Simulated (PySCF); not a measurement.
Ground-state electric properties of a mixed set of molecules.

All values: B3LYP/def2-SVPD (PySCF) at GFN2-xTB geometries, gas phase, one conformer each. Core orbitals are frozen in the response; Δα² is half the sum of the squared differences of the principal polarisabilities.

(1) Rank by HOMO energy, highest first.
A. `CO[C@@H]1C[C@@]1([SiH3])C#N`
B. `C=C[C@H](C#N)CO[SiH3]`
C. `C1=CP([SiH3])C=CC1`
D. `CN[Si@H]1C[C@@H](C)C1`
E. `N[SiH]1CCCCC1`
F. `C#C[Si@@](C)(N)OC=C`

(2) Rank by dipole moment, highest first.
A. `C#CCF`
B. `[CH:1]#[C:2][Si@@:3]([CH3:4])([NH2:5])[O:6][CH:7]=[CH2:8]` with C2–Si3–N5–H 77° and -61°, C2–Si3–O6–C7 64°, Si3–O6–C7–C8 -179°
C. `[CH3:1][C:2](/[CH:3]=[N:4]\[SiH3:5])=[CH:6]\[CH:7]=[O:8]` with C1–C2–C3–N4 142°, C2–C6–C7–O8 -177°
D. `[SiH3:1][O:2][CH2:3][O:4][C:5](=[S:6])[O:7][SiH3:8]` with Si1–O2–C3–O4 57°, O2–C3–O4–C5 -93°, C3–O4–C5–S6 -12°, O4–C5–O7–Si8 -5°
E. `[SiH3:1][P:2]1[CH:3]=[CH:4][CH2:5][CH:6]=[CH:7]1` with Si1–P2–C3–C4 -127°, C3–C4–C5–C6 30°, C4–C5–C6–C7 -30°, Si1–P2–C7–C6 127°
F. `[CH3:1][NH:2][Si@H:3]1[CH2:4][C@@H:5]([CH3:6])[CH2:7]1` with C1–N2–Si3–C4 176°, N2–Si3–C4–C5 134°, Si3–C4–C5–C6 -136°, C4–C5–C7–Si3 13°, N2–Si3–C7–C5 -121°

Answers

(1) C (-5.94 eV), D (-6.32 eV), F (-6.57 eV), E (-6.97 eV), A (-7.59 eV), B (-7.99 eV).

(2) C (3.62 D), D (2.70 D), A (1.77 D), B (1.59 D), E (1.27 D), F (1.00 D).

All values together:

```
                     SMILES     formula  μ (D)  HOMO (eV)  LUMO (eV)  α (Å³)  Δα (Å³)  electrons  α per electron (Å³)
              N[SiH]1CCCCC1    C5H13NSi   0.69      -6.97       0.26   13.41     1.80         64                0.210
                      C#CCF       C3H3F   1.77      -8.05      -0.30    5.35     3.19         30                0.178
      CC(/C=N\[SiH3])=C\C=O    C5H9NOSi   3.62      -6.97      -2.83   15.22     7.11         68                0.224
      C=C[C@H](C#N)CO[SiH3]    C5H9NOSi   3.52      -7.99      -0.71   13.81     3.83         68                0.203
           [SiH3]P1C=CCC=C1     C5H9PSi   1.27      -5.94      -0.55   16.71     8.38         68                0.246
        C#C[Si@@](C)(N)OC=C    C5H9NOSi   1.59      -6.57      -0.31   14.28     3.70         68                0.210
CO[C@@H]1C[C@@]1([SiH3])C#N    C5H9NOSi   3.69      -7.59      -0.06   13.66     2.50         68                0.201
      [SiH3]OCOC(=S)O[SiH3]  C2H8O3SSi2   2.70      -6.56      -1.43   16.03     3.58         88                0.182
      CN[Si@H]1C[C@@H](C)C1    C5H13NSi   1.00      -6.32       0.32   13.90     4.66         64                0.217
```

Conformers: `[NH2:1][SiH:2]1[CH2:3][CH2:4][CH2:5][CH2:6][CH2:7]1` with H–N1–Si2–C3 -168° and 55°, N1–Si2–C3–C4 76°, Si2–C3–C4–C5 54°, C3–C4–C5–C6 -71°, C4–C5–C6–C7 71°; `[CH3:1][C:2](/[CH:3]=[N:4]\[SiH3:5])=[CH:6]\[CH:7]=[O:8]` with C1–C2–C3–N4 142°, C2–C6–C7–O8 -177°; `[CH2:1]=[CH:2][C@H:3]([C:4]#[N:5])[CH2:6][O:7][SiH3:8]` with C1–C2–C3–C4 -115°, C2–C3–C6–O7 -71°, C3–C6–O7–Si8 178°; `[SiH3:1][P:2]1[CH:3]=[CH:4][CH2:5][CH:6]=[CH:7]1` with Si1–P2–C3–C4 -127°, C3–C4–C5–C6 30°, C4–C5–C6–C7 -30°, Si1–P2–C7–C6 127°; `[CH:1]#[C:2][Si@@:3]([CH3:4])([NH2:5])[O:6][CH:7]=[CH2:8]` with C2–Si3–N5–H 77° and -61°, C2–Si3–O6–C7 64°, Si3–O6–C7–C8 -179°; `[CH3:1][O:2][C@@H:3]1[CH2:4][C@@:5]1([SiH3:6])[C:7]#[N:8]` with C1–O2–C3–C4 160°; `[SiH3:1][O:2][CH2:3][O:4][C:5](=[S:6])[O:7][SiH3:8]` with Si1–O2–C3–O4 57°, O2–C3–O4–C5 -93°, C3–O4–C5–S6 -12°, O4–C5–O7–Si8 -5°; `[CH3:1][NH:2][Si@H:3]1[CH2:4][C@@H:5]([CH3:6])[CH2:7]1` with C1–N2–Si3–C4 176°, N2–Si3–C4–C5 134°, Si3–C4–C5–C6 -136°, C4–C5–C7–Si3 13°, N2–Si3–C7–C5 -121°.

Task: How closely does the mean polarisability follow the number of electrons in this set?

Result: The correlation coefficient is 0.91; α per electron runs from 0.178 to 0.246 Å³.

Run times: 9 timed runs behind this (TDDFT B3LYP/def2-SVPD; inputs of 7 to 20 atoms) took 4 s to 1.7 min of wall time each (median 58 s), on one thread of various Arm Neoverse processors (where recorded). Some hosts were shared with other jobs.
